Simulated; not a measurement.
Consider the isomerisation: `[SiH3][C@H]1C[C@@H]1Cl` → `[SiH3]/C=C\CCl`.

Calculated with an electronic-structure code (gas phase, PBE0-D4/def2-TZVP geometries, no zero-point term in ΔE). CCSD(T)/CBS is the MP2 limit (def2-TZVPP, def2-QZVPP) plus CCSD(T) − MP2 in def2-TZVPP, frozen cores. Functionals use def2-TZVPP. Each species was taken in one conformer, which may not be the lowest.

```csv
level,ΔE (kJ/mol)
PBE0-D4,-8.6
SCS-MP2/def2-QZVPP,-19.6
```

**Question.** What does CCSD(T)/CBS give? (An estimate is asked.)

**Answer.** Computed: -24.1 kJ/mol. The listed levels differ from it by 15.5, 4.5 kJ/mol.

Largest T1 diagnostic among the species: 0.011.

In def2-TZVPP, CCSD(T) changes the Hartree–Fock value by +13.0 kJ/mol (the triples alone add −0.9 kJ/mol) and MP2 changes it by +25.4 kJ/mol. From PBE to PBE0 (25 % exact exchange), in def2-TZVPP and without D4, ΔE moves by +7.0 kJ/mol.

CCSD(T)/CBS has its own doubt, a few kJ/mol and more with outer-core shells, so smaller differences from it don't rank the levels.

Wall times of runs on species here (12 atoms): PBE0-D4/def2-TZVPP single point (2 runs), 2.6 to 3.6 s each; PBE0-D4/def2-TZVP vibrational analysis, 3.3 min. They ran on 4 threads of Arm Neoverse V2 or Intel Xeon Platinum 8488C. The hosts were shared with other jobs. The program was a development build.
